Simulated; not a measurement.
Values are calculated unless marked as measured or tabulated.
Sn+, 49 electrons, occupied as [Kr] 4d10 5s1 5p1 4f1 (not the ground configuration).

Level of theory: Dirac Kohn-Sham, LDA (Slater exchange, VWN5 correlation), spin-unpolarised, spherical densities, point nucleus; open shells fill j = l - 1/2 first (a radial shooting solver on a logarithmic mesh with Libxc functionals).

Energy parts (hartree):
total: -6172.74041
kinetic: 6498.20995
electron-nucleus: -14963.28399
Hartree: 2451.70500
exchange-correlation: -159.37137

Orbitals (lengths in bohr, moments of r in powers of bohr):
[
 {"orbital": "1s1/2", "occ.": "2", "eigenvalue (hartree)": "-1064.862", "<1/r>": "53.04", "<r^2>": "0.001145", "small-component weight": "3.37e-02"},
 {"orbital": "2s1/2", "occ.": "2", "eigenvalue (hartree)": "-161.2141", "<1/r>": "12.30", "<r^2>": "0.01854", "small-component weight": "7.13e-03"},
 {"orbital": "2p1/2", "occ.": "2", "eigenvalue (hartree)": "-150.7068", "<1/r>": "12.29", "<r^2>": "0.01377", "small-component weight": "7.15e-03"},
 {"orbital": "2p3/2", "occ.": "4", "eigenvalue (hartree)": "-142.2430", "<1/r>": "11.44", "<r^2>": "0.01508", "small-component weight": "6.83e-03"},
 {"orbital": "3s1/2", "occ.": "2", "eigenvalue (hartree)": "-31.54079", "<1/r>": "4.344", "<r^2>": "0.1320", "small-component weight": "2.06e-03"},
 {"orbital": "3p1/2", "occ.": "2", "eigenvalue (hartree)": "-27.26613", "<1/r>": "4.256", "<r^2>": "0.1268", "small-component weight": "2.00e-03"},
 {"orbital": "3p3/2", "occ.": "4", "eigenvalue (hartree)": "-25.72090", "<1/r>": "4.048", "<r^2>": "0.1354", "small-component weight": "1.92e-03"},
 {"orbital": "3d3/2", "occ.": "4", "eigenvalue (hartree)": "-18.13640", "<1/r>": "3.897", "<r^2>": "0.1162", "small-component weight": "1.80e-03"},
 {"orbital": "3d5/2", "occ.": "6", "eigenvalue (hartree)": "-17.81708", "<1/r>": "3.844", "<r^2>": "0.1187", "small-component weight": "1.78e-03"},
 {"orbital": "4s1/2", "occ.": "2", "eigenvalue (hartree)": "-5.46191", "<1/r>": "1.711", "<r^2>": "0.7581", "small-component weight": "5.61e-04"},
 {"orbital": "4p1/2", "occ.": "2", "eigenvalue (hartree)": "-4.03724", "<1/r>": "1.595", "<r^2>": "0.8552", "small-component weight": "5.00e-04"},
 {"orbital": "4p3/2", "occ.": "4", "eigenvalue (hartree)": "-3.75569", "<1/r>": "1.526", "<r^2>": "0.9158", "small-component weight": "4.72e-04"},
 {"orbital": "4d3/2", "occ.": "4", "eigenvalue (hartree)": "-1.52214", "<1/r>": "1.236", "<r^2>": "1.386", "small-component weight": "3.27e-04"},
 {"orbital": "4d5/2", "occ.": "6", "eigenvalue (hartree)": "-1.48311", "<1/r>": "1.219", "<r^2>": "1.423", "small-component weight": "3.19e-04"},
 {"orbital": "4f5/2", "occ.": "1", "eigenvalue (hartree)": "-0.09237", "<1/r>": "0.1463", "<r^2>": "73.20", "small-component weight": "4.80e-06"},
 {"orbital": "4f7/2", "occ.": "0", "eigenvalue (hartree)": "-0.09236", "<1/r>": "0.1462", "<r^2>": "73.22", "small-component weight": "4.79e-06"},
 {"orbital": "5s1/2", "occ.": "1", "eigenvalue (hartree)": "-0.86338", "<1/r>": "0.5889", "<r^2>": "5.454", "small-component weight": "8.88e-05"},
 {"orbital": "5p1/2", "occ.": "1", "eigenvalue (hartree)": "-0.57238", "<1/r>": "0.4929", "<r^2>": "7.677", "small-component weight": "6.34e-05"},
 {"orbital": "5p3/2", "occ.": "0", "eigenvalue (hartree)": "-0.54527", "<1/r>": "0.4749", "<r^2>": "8.208", "small-component weight": "5.97e-05"},
 {"orbital": "5d3/2", "occ.": "0", "eigenvalue (hartree)": "-0.21894", "<1/r>": "0.2866", "<r^2>": "22.61", "small-component weight": "2.36e-05"},
 {"orbital": "5d5/2", "occ.": "0", "eigenvalue (hartree)": "-0.21701", "<1/r>": "0.2839", "<r^2>": "23.02", "small-component weight": "2.33e-05"},
 {"orbital": "5f5/2", "occ.": "0", "eigenvalue (hartree)": "-0.04378", "<1/r>": "0.09684", "<r^2>": "239.7", "small-component weight": "3.36e-06"},
 {"orbital": "5f7/2", "occ.": "0", "eigenvalue (hartree)": "-0.04377", "<1/r>": "0.09680", "<r^2>": "239.8", "small-component weight": "3.36e-06"},
 {"orbital": "6s1/2", "occ.": "0", "eigenvalue (hartree)": "-0.24702", "<1/r>": "0.2372", "<r^2>": "32.70", "small-component weight": "1.89e-05"},
 {"orbital": "6p1/2", "occ.": "0", "eigenvalue (hartree)": "-0.18204", "<1/r>": "0.1949", "<r^2>": "48.04", "small-component weight": "1.34e-05"},
 {"orbital": "6p3/2", "occ.": "0", "eigenvalue (hartree)": "-0.17728", "<1/r>": "0.1901", "<r^2>": "50.31", "small-component weight": "1.29e-05"}
]

The highest occupied level is 4f5/2 at -2.513 eV. The configuration is held as typed, so some empty levels lie below it. Summed over all electrons, <r^2> = 109.7 bohr^2, which gives a Langevin (diamagnetic) susceptibility term of -86.9 x 10^-6 cm^3/mol. The density falls to 0.001 e/bohr^3 at r = 4.07 bohr.

Run on one thread of a shared host, so times are rough (Arm Neoverse N1): 0.23 s of CPU time, 0.23 s wall, 14 iterations on 2648 mesh points.
